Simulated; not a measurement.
Cost and result for the atomization energy of `CB[CH2][SbH2]` (12 atoms, 11 bonds).

```xyz
12

C     0.969   -0.820   -0.897
B    -0.276   -0.753    0.051
C    -1.337    0.353   -0.030
Sb   -0.435    1.718    1.438
H     1.898   -1.033   -0.361
H     0.819   -1.677   -1.568
H     1.116    0.065   -1.521
H    -0.425   -1.611    0.882
H    -1.390    0.945   -0.946
H    -2.331    0.147    0.364
H     0.863    2.159    0.415
H     0.529    0.507    2.175
```

Charge 0, multiplicity 1. Correlated methods include outer-core shells of Sb, which these sets cover unevenly. Sb: def2 effective core potential. All single points use the PBE0-D4/def2-TZVP geometry. It is one conformer, not always the lowest. Program: an electronic-structure code. All runs use 4 threads of an Intel Xeon Platinum 8488C on a shared host. Times are those of one run each, without the atoms' runs, and a repeat can differ threefold. Electronic energies, without spin–orbit coupling; frozen cores. CCSD(T)/CBS adds CCSD(T) − MP2 in def2-TZVPP to the MP2 limit, and its time is that of the two runs behind it. T1 = 0.013. With those shells the extrapolation isn't a true limit. B3LYP takes the VWN-RPA correlation (the form of Gaussian; ORCA's B3LYP/G).

CCSD(T)/CBS is a level of theory with its own doubt, some kJ/mol a heavy atom from the limit and from the frozen cores, so smaller differences don't rank the functionals.

| level | functions | wall time |
| --- | --- | --- |
| PBE-D4/def2-TZVPP (with forces) | 255 | 1.9 s |
| PBE0-D4/def2-TZVPP | 255 | 2.3 s |
| r2SCAN-D4/def2-TZVPP (with forces) | 255 | 3 s |
| B3LYP-D4/def2-TZVPP (with forces) | 255 | 3.6 s |
| B2PLYP/def2-TZVPP | 255 | 5 s |
| ωB97X-V/def2-TZVPP | 255 | 6.5 s |
| ωB97M-V/def2-TZVPP (with forces) | 255 | 7.5 s |
| MP2/def2-QZVPP | 493 | 18 s |
| CCSD(T)/def2-TZVPP | 255 | 120 s |
| CCSD(T)/CBS(def2) | – | 2.3 min |

(1) What atomization energy does each give, and how far from CCSD(T)/CBS? (An estimate is asked.)

## Answers

(1) The program gave:
| level | atomization (kcal/mol) | difference from CCSD(T)/CBS | per bond |
| --- | --- | --- | --- |
| PBE-D4/def2-TZVPP (with forces) | 995.6 | 14.4 | 1.3 |
| PBE0-D4/def2-TZVPP | 984.8 | 3.6 | 0.3 |
| r2SCAN-D4/def2-TZVPP (with forces) | 984.7 | 3.5 | 0.3 |
| B3LYP-D4/def2-TZVPP (with forces) | 987.8 | 6.6 | 0.6 |
| B2PLYP/def2-TZVPP | 972.4 | -8.8 | -0.8 |
| ωB97X-V/def2-TZVPP | 986.3 | 5.1 | 0.5 |
| ωB97M-V/def2-TZVPP (with forces) | 983.7 | 2.5 | 0.2 |
| MP2/def2-QZVPP | 972.0 | -9.2 | -0.8 |
| CCSD(T)/def2-TZVPP | 959.1 | -22.1 | -2.0 |
| CCSD(T)/CBS(def2) | 981.2 | 0.0 | 0.0 |

The D4 term adds +9.9 kcal/mol with B3LYP and +5.2 kcal/mol with PBE0; it sums over pairs of atoms, weighted by their polarisabilities, and B3LYP, whose exchange is more repulsive, gets the larger term. From PBE to PBE0 (25 % exact exchange), in def2-TZVPP and without D4, the atomization energy moves by −9.9 kcal/mol: exact exchange takes away binding that semilocal exchange gives to molecules. In def2-TZVPP, CCSD(T) changes the Hartree–Fock value by +226.2 kcal/mol (the triples alone add +12.1 kcal/mol) and MP2 changes it by +226.0 kcal/mol; breaking electron pairs costs correlation energy, which Hartree–Fock lacks.
